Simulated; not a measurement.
Geometry optimisation, RHF/def2-SVP.

The input (input.yaml):

```yaml
crystal:
  periodic: [false, false, false]
  atoms:
    - { symbol: B, position_ang: [0.010294, -0.448335, 0.129572] }
    - { symbol: O, position_ang: [-0.751754, -0.913391, 1.18053] }
    - { symbol: H, position_ang: [-1.673769, -0.972394, 0.979735] }
    - { symbol: H, position_ang: [1.197261, -0.430355, 0.280183] }
    - { symbol: H, position_ang: [-0.504726, -0.200787, -0.926433] }
    - { symbol: O, position_ang: [-0.209538, 1.848803, 1.353022] }
    - { symbol: C, position_ang: [0.864605, 2.55889, 1.888059] }
    - { symbol: H, position_ang: [1.693643, 1.903421, 2.172788] }
    - { symbol: H, position_ang: [1.225758, 3.248346, 1.125738] }
    - { symbol: H, position_ang: [0.571199, 3.145106, 2.764597] }
    - { symbol: H, position_ang: [-0.483075, 1.144196, 1.960009] }
basis:
  gaussian: { orbitals: def2-SVP }
hamiltonian:
  xc: hf
relax:
  f_tol: 0.03
  max_steps: 50
```

Launched with:

```bash
$ dft run input.yaml --threads 1 --pin off --max-ram 2048MiB --backend cpu --events-out ev --progress --plain --runs-dir out
```

Question: Where does it end, and by what steps?

Answer: The forces met the threshold. After 10 steps the energy has fallen by 0.057 eV; H11 moved furthest, 0.26 Å.

```csv
step,energy less start (eV),largest force component (eV/Å),accepted
0,0.0000,1.063,yes
1,-0.0437,0.471,yes
2,-0.0404,0.486,no
3,-0.0520,0.120,yes
4,-0.0531,0.045,yes
5,-0.0539,0.049,yes
6,-0.0552,0.061,yes
7,-0.0558,0.070,yes
8,-0.0561,0.064,yes
9,-0.0564,0.075,yes
10,-0.0568,0.021,yes
```

```xyz
11
Properties=species:S:1:pos:R:3
B 0.003 -0.536 0.135
O -0.854 -1.050 1.042
H -1.759 -1.016 0.777
H 1.172 -0.573 0.400
H -0.391 -0.140 -0.928
O -0.224 1.839 1.524
C 0.876 2.618 1.877
H 1.770 2.012 2.054
H 1.083 3.296 1.051
H 0.681 3.219 2.770
H -0.418 1.214 2.206
```

The run took 15 s on 1 thread of Arm Neoverse V2, on a shared host, peak memory 0.14 GiB.
